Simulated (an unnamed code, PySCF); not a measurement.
C4H7BFN, SMILES C(C)C1B(CN=1)F. Atoms are numbered in the order given.

```xyz
14

C     -2.5711    -0.4947     0.0186
C     -1.4512    -0.0252     0.9523
C     -0.1116    -0.1504     0.3210
N      0.8915    -0.8374     0.7977
C      1.8840    -0.7127    -0.3435
B      0.9067     0.4769    -0.6742
F      1.1350     1.7404    -1.0092
H     -3.5546    -0.3635     0.4940
H     -2.4558    -1.5603    -0.2341
H     -2.5697     0.0767    -0.9231
H     -1.4532    -0.5990     1.8945
H     -1.6133     1.0377     1.2088
H      2.9162    -0.5183    -0.0100
H      1.8573    -1.6266    -0.9526
```

Geometry: r2SCAN-D4/def2-SVP. This is a generated structure with no PubChem entry under its InChIKey; it may be hypothetical. Other conformers were not sampled.

Two levels are set side by side: PBE-D3(BJ)/def2-SVP (unnamed code) and r2SCAN-D4/def2-SVP (unnamed code). Each level has its own optimised geometry; the coordinates shown are those of the second. Frequencies come from the Hessian of PySCF at each geometry. Differences are taken from unrounded values.

```csv
quantity,r2SCAN-D4
mean bond length (Å),1.287
bond C1–C2 (Å),1.532
bond C2–C3 (Å),1.486
bond C3–N4 (Å),1.306
bond C3–B6 (Å),1.556
bond N4–C5 (Å),1.518
bond C5–B6 (Å),1.575
bond B6–F7 (Å),1.327
bond C1–H8 (Å),1.100
bond C1–H9 (Å),1.101
bond C1–H10 (Å),1.101
bond C2–H11 (Å),1.103
bond C2–H12 (Å),1.105
bond C5–H13 (Å),1.102
bond C5–H14 (Å),1.099
highest harmonic wavenumber (cm⁻¹),3148
mean harmonic wavenumber (cm⁻¹),1339
zero-point energy (kcal/mol),68.93
```

What does PBE-D3(BJ) give, and how far is it from r2SCAN-D4? (An estimate is asked for; the answer gives what the named calculation found.)


```csv
quantity,PBE-D3(BJ),PBE-D3(BJ) minus r2SCAN-D4
mean bond length (Å),1.293,0.007
bond C1–C2 (Å),1.537,0.005
bond C2–C3 (Å),1.490,0.004
bond C3–N4 (Å),1.314,0.008
bond C3–B6 (Å),1.561,0.005
bond N4–C5 (Å),1.522,0.004
bond C5–B6 (Å),1.582,0.008
bond B6–F7 (Å),1.335,0.008
bond C1–H8 (Å),1.108,0.008
bond C1–H9 (Å),1.109,0.007
bond C1–H10 (Å),1.109,0.007
bond C2–H11 (Å),1.110,0.007
bond C2–H12 (Å),1.112,0.007
bond C5–H13 (Å),1.109,0.007
bond C5–H14 (Å),1.106,0.008
highest harmonic wavenumber (cm⁻¹),3076,-72
mean harmonic wavenumber (cm⁻¹),1306,-33
zero-point energy (kcal/mol),67.22,-1.72
```
